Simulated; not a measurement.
Reactions of C₂H₆BFS, SMILES `CBC(F)S`.

Calculated with an electronic-structure code (gas phase, PBE0-D4/def2-TZVP geometries, no zero-point term in ΔE). CCSD(T)/CBS adds triple-zeta CCSD(T) − MP2 to the extrapolated MP2 energy (def2 sets, frozen cores). This one scheme is used for every species. Functionals use def2-TZVPP. Scalar relativity is left out up to krypton. One conformer a species, not always the lowest. Close contacts that the SMILES don't draw, and that count in the energies: S···B 2.17 Å in `CBC(F)S`; Cl···B 2.39 Å in `CBC(F)Cl`.

```tsv
reaction	CCSD(T)/CBS(def2) (eV)
`CBC(F)S` + `C[SiH2]N[SiH2]F` → `CBN[SiH2]C` + `F[SiH2]C(F)S`	-0.25
`CBC(F)S` + `C=N` → `C=NBC` + `FCS`	-0.98
`CBC(F)S` + `[CH3][Zn][F]` → `CBF` + `[CH3][Zn][CH](F)S`	-0.22
`CBC(F)S` + `CCO` → `CBOCC` + `FCS`	?
`CBC(F)S` + `CB(N)[SiH3]` → `CBB(C)[SiH3]` + `NC(F)S`	2.13
`CBC(F)S` + `OC[SiH](O)F` → `OBC(F)S` + `C[SiH](F)CO`	?
`CBC(F)S` + H₂S → `CBS` + `FCS`	?
`CBC(F)S` + `CBF` → `CBB(C)F` + `FCS`	0.45
`CBC(F)S` + CH₄ → `CBC(C)F` + H₂S	0.04
`CBC(F)S` + `C=CC(F)Cl` → `CBC(F)Cl` + `C=CC(F)S`	0.02
```

Task: Fill in the missing values. (Estimate.)

Result: the program gave: `CBC(F)S` + `CCO` → `CBOCC` + `FCS`: -1.44 eV; `CBC(F)S` + `OC[SiH](O)F` → `OBC(F)S` + `C[SiH](F)CO`: -0.24 eV; `CBC(F)S` + H₂S → `CBS` + `FCS`: -0.86 eV.

Largest T1 diagnostic: 0.016, for `[CH3][Zn][F]`.

Wall times of runs on species here (3 to 15 atoms): PBE0-D4/def2-TZVPP single point (26 runs), 0.25 to 5 s each; CCSD(T)/def2-TZVPP single point (24 runs), 0.3 s to 17 min each. They ran on 2 to 4 threads of various AMD EPYC, Arm Neoverse and Intel Xeon processors (where recorded). Some hosts were shared with other jobs. The program was a development build.
